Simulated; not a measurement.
Two isomers of CH6BrNOSi: A = `CO[SiH](N)Br`, B = `NC[SiH](O)Br`.

Program: an electronic-structure code. Geometries: PBE0-D4/def2-TZVP. ΔE: electronic, gas phase. CCSD(T)/CBS is the MP2 limit (def2-TZVPP, def2-QZVPP) plus CCSD(T) − MP2 in def2-TZVPP, frozen cores. DFT in def2-TZVPP. B3LYP here is the variant with VWN-RPA as its local correlation; programs differ in this. For Br outer-core shells are correlated without core-valence functions, which leaves a few kJ/mol of doubt a bond. Scalar relativity is left out up to krypton. Each species was taken in one conformer, which may not be the lowest.

A:

```xyz
11

C    -0.441   -1.860   -0.183
O     0.021   -0.593   -0.599
Si    0.211    0.691    0.387
N     0.716    2.080   -0.431
Br   -1.767    1.123    1.321
H    -1.485   -1.808    0.141
H     0.163   -2.258    0.640
H    -0.367   -2.542   -1.031
H     1.172    0.364    1.463
H     1.683    2.208   -0.678
H     0.094    2.595   -1.031
```

B:

Z-matrix (Å, degrees):
```
C
Si 1 1.870
N 1 1.462 2 114.5
H 1 1.094 2 109.6 3 123.4
H 1 1.096 2 108.3 3 -121.9
Br 2 2.238 1 108.7 3 -59.9
O 2 1.639 1 106.1 3 57.5
H 2 1.485 1 115.6 3 -178.2
H 3 1.014 1 110.1 2 61.2
H 3 1.013 1 110.1 2 -55.9
H 7 0.958 2 118.7 1 -168.5
```

Problem. Which is lower in electronic energy at CCSD(T)/CBS, and by how much? (Best estimate.)

Solution. The program gave: A, by 13.7 kcal/mol.

Problem. Give E(B) − E(A) in kcal/mol with PBE0-D4, CCSD(T)/def2-TZVPP, MP2/def2-TZVPP, B2PLYP, ωB97M-V, CCSD/def2-TZVPP, B3LYP-D4. (Best estimate.)

Solution. Computed: PBE0-D4 12.2, CCSD(T)/def2-TZVPP 13.9, MP2/def2-TZVPP 13.9, B2PLYP 14.7, ωB97M-V 13.8, CCSD/def2-TZVPP 14.4, B3LYP-D4 14.3. None reverses the order clearly.

Largest T1 diagnostic: 0.009.

In def2-TZVPP, CCSD(T) changes the Hartree–Fock value by −4.1 kcal/mol (the triples alone add −0.5 kcal/mol) and MP2 changes it by −4.1 kcal/mol. From PBE to PBE0 (25 % exact exchange), in def2-TZVPP and without D4, E(B) − E(A) moves by +1.1 kcal/mol.

Wall-clock times of runs on species here (11 atoms): MP2/def2-QZVPP single point (2 runs), 4.2 to 4.8 s each on one NVIDIA H100 GPU, with 2 threads; PBE0-D4/def2-TZVPP single point (2 runs), 6.5 to 7.5 s each on 2 threads; B3LYP-D4/def2-TZVPP single point (2 runs), 10 to 11 s each on 2 threads; wB97M-V/def2-TZVPP single point (2 runs), 20 to 22 s each on 2 threads. The processor was AMD EPYC 7R13. The hosts and some GPUs were shared, and the program was a development build.
